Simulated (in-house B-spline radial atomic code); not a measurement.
Spin-orbit splittings of orbital energies (j = l + 1/2 less j = l - 1/2) and ratios of mean radii (lower j over upper j) along the 82-electron series, configuration [Xe] 4f14 5d10 6s2 6p2. Computed with an all-electron radial atomic-structure program (B-spline basis): Dirac-Hartree-Fock, average of the configuration, finite nuclei.

```
  ion   Z  splitting of 5p (eV)  radius ratio of 5p  splitting of 4d (eV)  radius ratio of 4d  splitting of 6p (eV)  radius ratio of 6p
   Pb  82                23.042             0.91433                23.213             0.97507                 1.502             0.87421
  Bi+  83                25.363             0.91398                 24.82             0.97464                2.3384             0.89798
 Po2+  84                27.884             0.91357                26.515              0.9742                3.2444             0.90755
 At3+  85                30.614             0.91308                28.302             0.97376                4.2302             0.91271
 Rn4+  86                     ?                   ?                     ?                   ?                     ?                   ?
 Fr5+  87                36.735             0.91182                32.164             0.97284                6.4688             0.91772
 Ra6+  88                40.146             0.91104                34.247             0.97238                7.7343             0.91889
 Ac7+  89                43.807             0.91016                36.434              0.9719                9.1058             0.91954
 Th8+  90                47.726             0.90918                38.731             0.97141                10.589             0.91981
 Pa9+  91                51.921              0.9081                 41.14             0.97092                12.192             0.91978
 U10+  92                     ?                   ?                     ?                   ?                     ?                   ?
Np11+  93                     ?                   ?                     ?                   ?                     ?                   ?
Pu12+  94                66.277             0.90434                49.082             0.96939                17.783              0.9184
Am13+  95                71.708             0.90292                 51.98             0.96887                19.934             0.91762
```

(1) Fill in the row of Rn4+.

(2) Fill in the row of U10+.

(3) Fill in the row of Np11+.

(4) With what power of Z does the column «splitting of 6p (eV)» change over this range?

Answers

(1) splitting of 5p (eV): 33.561; radius ratio of 5p: 0.9125; splitting of 4d (eV): 30.184; radius ratio of 4d: 0.97331; splitting of 6p (eV): 5.3028; radius ratio of 6p: 0.9158.

(2) splitting of 5p (eV): 56.399; radius ratio of 5p: 0.90694; splitting of 4d (eV): 43.666; radius ratio of 4d: 0.97042; splitting of 6p (eV): 13.92; radius ratio of 6p: 0.91951.

(3) splitting of 5p (eV): 61.182; radius ratio of 5p: 0.90568; splitting of 4d (eV): 46.311; radius ratio of 4d: 0.96991; splitting of 6p (eV): 15.781; radius ratio of 6p: 0.91904.

(4) A fit of the logarithm of its size against log Z from Z = 82 to 95 has slope 16.44. An unscreened hydrogenic electron would give 4 at low Z; screening and relativity both raise the apparent power.

Time and hardware: 14 timed runs behind this took 1.4 to 2.6 s of wall time each (median 1.7 s), on one thread (processor not recorded).
